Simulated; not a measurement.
Reactions of `C=C[O][Ti]([Cl])([Cl])[Cl]`.

Calculated with an electronic-structure code (gas phase, PBE0-D4/def2-TZVP geometries, no zero-point term in ΔE). CCSD(T)/CBS adds triple-zeta CCSD(T) − MP2 to the extrapolated MP2 energy (def2 sets, frozen cores). DFT in def2-TZVPP. For Se, Ti outer-core shells are correlated without core-valence functions, which leaves a few kJ/mol of doubt a bond. Scalar relativity is left out up to krypton. Each species was taken in one conformer, which may not be the lowest.

```json
{"reaction": "`C=C[O][Ti]([Cl])([Cl])[Cl]` + `C[Se]CO` → `C[Se][Ti]([Cl])([Cl])[Cl]` + `C=COCO`", "HF/CBS(def2) (kcal/mol)": "15.7", "PBE0-D4 (kcal/mol)": "11.8", "ωB97X-V (kcal/mol)": "13.8", "CCSD(T)/CBS(def2) (kcal/mol)": "11.4"}
{"reaction": "`C=C[O][Ti]([Cl])([Cl])[Cl]` + `CB(O)S` → `C=COB(C)S` + `[OH][Ti]([Cl])([Cl])[Cl]`", "HF/CBS(def2) (kcal/mol)": "4.1", "PBE0-D4 (kcal/mol)": "5.0", "ωB97X-V (kcal/mol)": "3.6", "CCSD(T)/CBS(def2) (kcal/mol)": "5.3"}
{"reaction": "`C=C[O][Ti]([Cl])([Cl])[Cl]` + `CCCl` → `[Cl][Ti]([Cl])([Cl])[Cl]` + `C=COCC`", "HF/CBS(def2) (kcal/mol)": "2.4", "PBE0-D4 (kcal/mol)": "0.8", "ωB97X-V (kcal/mol)": "1.3", "CCSD(T)/CBS(def2) (kcal/mol)": "1.5"}
{"reaction": "`C=C[O][Ti]([Cl])([Cl])[Cl]` + `[SiH3]CS` → `C=CSC[SiH3]` + `[OH][Ti]([Cl])([Cl])[Cl]`", "HF/CBS(def2) (kcal/mol)": "-0.2", "PBE0-D4 (kcal/mol)": "-3.0", "ωB97X-V (kcal/mol)": "-3.0", "CCSD(T)/CBS(def2) (kcal/mol)": "-3.1"}
```

Largest T1 diagnostic: 0.025, for `[Cl][Ti]([Cl])([Cl])[Cl]`.

Wall-clock times of runs on species here (5 to 13 atoms): PBE0-D4/def2-TZVPP single point (12 runs), 1.9 to 12 s each on 2 to 4 threads, plus one NVIDIA H100 GPU for 2 of the runs; PBE0-D4/def2-TZVP vibrational analysis (7 runs), 66 s to 3.2 min each on 2 to 4 threads, plus one NVIDIA H100 GPU for one of the runs. They ran on various AMD EPYC, Arm Neoverse and Intel Xeon processors (where recorded). Some hosts and some GPUs were shared with other jobs. The program was a development build.
